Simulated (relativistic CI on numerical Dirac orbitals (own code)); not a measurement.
## Fl⁺: sensitivity of the levels to the model

Base calculation: Dirac-Coulomb-Breit CI, KLI orbitals optimised for each configuration, QED by a radiative potential, valence Slater integrals scaled by 0.85, P86 correlation energy added to each configuration.

Configuration list (outside the closed core [Rn] 5f14 6d10): 7s²7p, 7s²7d, 7s²8s, 7s7p², 7s²8p, 7s²9s, 7s²8d, 7s²9p, 7s²6f, 7s²7f, 7s²5g, 7s²9d, 7s²8f, 7s²9f, 7p³, 7s7p7d. Levels of other configurations are missing.

The lowest level and the first level of each name with at least 55 % of one term (blank where a level has no safe partner in the second run):

```json
{"Level": "7s²7p ²P°1/2", "Base (cm⁻¹)": "0.0", "Shift (cm⁻¹)": "0.0"}
{"Level": "7s²7p ²P°3/2", "Base (cm⁻¹)": "41530.3", "Shift (cm⁻¹)": "+323.8"}
{"Level": "7s7p² ⁴P1/2", "Base (cm⁻¹)": "73675.8", "Shift (cm⁻¹)": "+1014.0"}
{"Level": "7s²8s ²S1/2", "Base (cm⁻¹)": "76366.0", "Shift (cm⁻¹)": "-89.7"}
{"Level": "7s²8p ²P°1/2", "Base (cm⁻¹)": "90745.8", "Shift (cm⁻¹)": "-135.2"}
{"Level": "7s²7d ²D3/2", "Base (cm⁻¹)": "92609.7", "Shift (cm⁻¹)": "-68.6"}
{"Level": "7s²7d ²D5/2", "Base (cm⁻¹)": "93049.8", "Shift (cm⁻¹)": "+27.2"}
{"Level": "7s²8p ²P°3/2", "Base (cm⁻¹)": "98036.7", "Shift (cm⁻¹)": "-182.7"}
{"Level": "7s7p² ⁴P3/2", "Base (cm⁻¹)": "103138.0", "Shift (cm⁻¹)": "+1433.2"}
```

For a near-neutral ion this model can misplace configurations by up to about 10,000 cm⁻¹ (more where the count of f electrons changes) and terms by 10 to 25 % of their spread. Rates follow the energies as ν³ (E1, M1) or ν⁵ (E2), so they and the lifetimes can be off by large factors. The fine structure of a lone outer electron comes out too small, for d and f at times inverted, and misplaced configurations move strength between like terms.

Task: One thing was changed in a second run, which moved the levels as shown. Which?
A. QED terms removed
B. valence Slater integrals scaled by 0.75
C. configuration mixing switched off
D. Breit term removed
E. self-excluded LDA correlation estimate

Result: B. Valence Slater integrals scaled by 0.75. Scaling acts on the splittings between terms and on the mixing, and leaves the fine structure of pure LS terms nearly alone; in jj coupling it moves the levels of one term differently.

Two timed runs behind this needed 4.4 s of wall time each, on one thread (processor not recorded).
